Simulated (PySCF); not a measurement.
# `C[C@@H](N)[C@@H]1C=C1F`, C5H8FN

Geometry (Å), atoms numbered from 1 in this order:
```xyz
15

C    -0.8971   -0.9907    0.6887
C    -0.7539    0.0692   -0.3977
N    -1.4681    1.2694    0.0168
C     0.7173    0.3481   -0.7172
C     1.7926   -0.7285   -0.5819
C     1.7744    0.2053    0.3148
F     2.2897    0.7404    1.4060
H    -1.9494   -1.1463    0.9053
H    -0.4542   -1.9287    0.3652
H    -0.4002   -0.6667    1.6011
H    -1.2454   -0.2851   -1.3134
H    -1.0596    1.6382    0.8700
H    -1.4000    1.9886   -0.6950
H     0.8432    1.1085   -1.4900
H     2.2063   -1.6137   -0.9946
```

Theory: PySCF 2.14.0, TDDFT BHandHLYP/aug-cc-pVDZ circular dichroism and optical rotation, one conformer, gas phase. Geometry: GFN2-xTB.

The molecule is flexible and this is one conformer; a measurement averages over conformers.

(1) Draw the ECD and absorption spectra from the lowest 12 states, each a Gaussian of half-width 0.35 eV at 1/e height.

Answers

(1) 
```
E (eV)  λ (nm)  Δε (L mol⁻¹ cm⁻¹)  ε (L mol⁻¹ cm⁻¹)
  5.42     229              +0.35              80.2
  5.57     223              +1.08               240
  5.72     217              +2.62               546
  5.87     211              +5.41              1040
  6.02     206              +9.72              1830
  6.17     201             +14.34              2890
  6.32     196             +15.99              3780
  6.47     192             +12.97              3910
  6.62     187              +7.94              3250
  6.77     183              +4.38              2330
  6.92     179              +2.63              1660
  7.07     175              +0.82              1500
  7.22     172              -2.24              1880
  7.37     168              -5.77              2450
  7.52     165              -7.57              2620
```
Δε uses R in velocity form, ε uses f in length form. Only the states computed contribute, so the short-wavelength end is incomplete.

The PySCF run behind this (15 atoms in its input) needed 73 s on one thread of Arm Neoverse V1, with a peak memory of 0.91 GiB. The host was shared with other jobs.
